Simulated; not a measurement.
Fr I, 87 electrons, occupied as [Rn] 7s1.

Calculated with a radial shooting solver on a logarithmic mesh with Libxc functionals: Dirac Kohn-Sham, PBE, spin-unpolarised, spherical densities, finite nucleus; Fermi nuclear charge, rms radius 5.6951 fm.

Energy parts (eV):
| part | energy |
|---|---|
| total | -661737.10 |
| kinetic | 787775.25 |
| electron-nucleus | -1688646.35 |
| Hartree | 250912.29 |
| exchange-correlation | -11778.30 |

Orbitals (lengths in bohr, moments of r in powers of bohr; <r^-3> diverges for s and p1/2; r(max) is where P^2 peaks; r(90%) holds 90 % of the orbital's charge):
orbital,occ.,eigenvalue (eV),<r^2>,r(max),<r^-3>,r(90%)
1s1/2,2,-101100.6,0.0003058,0.008954,-,0.0273
2s1/2,2,-18478.08,0.004546,0.05277,-,0.0969
2p1/2,2,-17796.67,0.003165,0.03816,-,0.0843
2p3/2,4,-14887.92,0.004337,0.04646,28870,0.0970
3s1/2,2,-4557.117,0.02940,0.1486,-,0.236
3p1/2,2,-4245.213,0.02654,0.1380,-,0.227
3p3/2,4,-3585.218,0.03276,0.1546,6991,0.251
3d3/2,4,-3076.727,0.02477,0.1195,1236,0.226
3d5/2,6,-2939.173,0.02644,0.1239,980.7,0.233
4s1/2,2,-1102.156,0.1385,0.3322,-,0.502
4p1/2,2,-963.6358,0.1392,0.3288,-,0.507
4p3/2,4,-796.6848,0.1684,0.3617,1782,0.557
4d3/2,4,-572.0171,0.1710,0.3509,291.0,0.572
4d5/2,6,-540.9490,0.1807,0.3606,225.1,0.587
4f5/2,6,-247.2781,0.1839,0.3122,52.91,0.618
4f7/2,8,-239.6592,0.1891,0.3165,49.84,0.626
5s1/2,2,-220.4990,0.6308,0.7053,-,1.06
5p1/2,2,-169.5830,0.7005,0.7314,-,1.13
5p3/2,4,-133.8324,0.8545,0.8045,378.6,1.25
5d3/2,4,-60.2166,1.180,0.8934,47.43,1.50
5d5/2,6,-55.2539,1.259,0.9193,36.06,1.55
6s1/2,2,-28.2167,3.505,1.583,-,2.54
6p1/2,2,-15.5568,4.790,1.780,-,3.01
6p3/2,4,-11.0094,6.299,2.008,45.61,3.46
7s1/2,1,-2.1702,34.82,4.611,-,8.23

The highest occupied level is 7s1/2 at -2.170 eV. The electron density at the nucleus is 4.087e+06 e/bohr^3. For comparison, the ionisation energy in NIST's Atomic Spectra Database is 4.073 eV (measured). In exact Kohn-Sham theory the highest level is minus the ionisation energy, but local and semilocal functionals leave it too shallow, through self-interaction and a potential that decays too fast; potentials with the right tail come closer. Summed over all electrons, <r^2> = 101.1 bohr^2, which gives a Langevin (diamagnetic) susceptibility term of -80.1 x 10^-6 cm^3/mol. The density falls to 0.001 e/bohr^3 at r = 4.91 bohr.

Beside tabulated values, note that spin-unpolarised runs miss the spin-polarisation part of the exchange energy of open shells.

Time and hardware: the calculation behind this needed 0.2 s on one thread (processor not recorded).
